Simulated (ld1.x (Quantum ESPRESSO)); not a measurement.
# Building the TM potential for potassium (PBE, scalar-relativistic).

* Element: potassium
* Generator: ld1.x (Quantum ESPRESSO) 7.5
* Type: norm-conserving Troullier–Martins (Kleinman–Bylander form)
* Functional: PBE
* Relativity: scalar-relativistic
* Frozen core: [Ne]
* Valence charge: 9
* Reference configuration: 3s2 3p6 4s1 4p0
* Partial waves: 3s (bound): rc 2.05 bohr; 3p (bound): rc 2.15 bohr; 4f channel at 0.05 Ry: rc 1.90 bohr; 3d channel at 0.4 Ry: rc 1.85 bohr
* Local potential: the d channel
* Core correction: a·sin(br)/r model core inside 0.90 bohr

Occupied shells without a wave of their own: 4s. They enter only through the test configuration that unscreens the potential, and ld1.x also counts them in the model core charge.

Results:

```json
{
  "Cutoffs needed": "25 Ry and 45 Ry (the cutoffs (Ry, on a coarse ladder) from which the occupation-weighted sum of valence levels, in a spherical-Bessel basis at the reference potential, stays within 10 and 1 mRy of its value at 400 Ry)",
  "Ghost test": "no extra level below or beside the all-electron valence levels (s, p, f, d tested) (spherical-Bessel basis up to 400 Ry, 20 bohr box)",
  "Largest excitation error": "-369 meV (all-electron minus pseudo) for 3s2 3p6 4s0 4p0, out of 5 test configurations"
}
```

ld1.x takes every shell without a wave as core, so the model core holds the 4s electrons as well and exchange and correlation see them twice. This cancels in the reference configuration, but the file is broken for other ones, and its errors say nothing about a proper core correction.

Generation and tests took about 0.88 s on one core of a shared server CPU.
